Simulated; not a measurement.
At II, configuration [Xe] 4f14 5d9 6s2 6p5 (not the ground configuration). All-electron calculation, scalar-relativistic Kohn-Sham, LDA (Slater exchange, Perdew-Wang correlation), spin-unpolarised, spherical densities, finite nucleus; Fermi nuclear charge, rms radius 5.5391 fm. Program: a radial shooting solver on a logarithmic mesh with Libxc functionals.

X-ray form factor f0, the Fourier transform of the density (f0(0) = 84):

| sin(theta)/lambda (1/angstrom) | f0 (electrons) |
|---|---|
| 0.05 | 82.827 |
| 0.1 | 79.723 |
| 0.15 | 75.606 |
| 0.2 | 71.296 |
| 0.25 | 67.221 |
| 0.3 | 63.489 |
| 0.4 | 56.875 |
| 0.5 | 51.096 |
| 0.6 | 46.047 |
| 0.8 | 37.948 |
| 1 | 31.787 |
| 1.25 | 25.753 |
| 1.5 | 21.203 |
| 2 | 15.845 |

Timing: the run behind this took 0.14 s of wall time on one thread (processor not recorded).
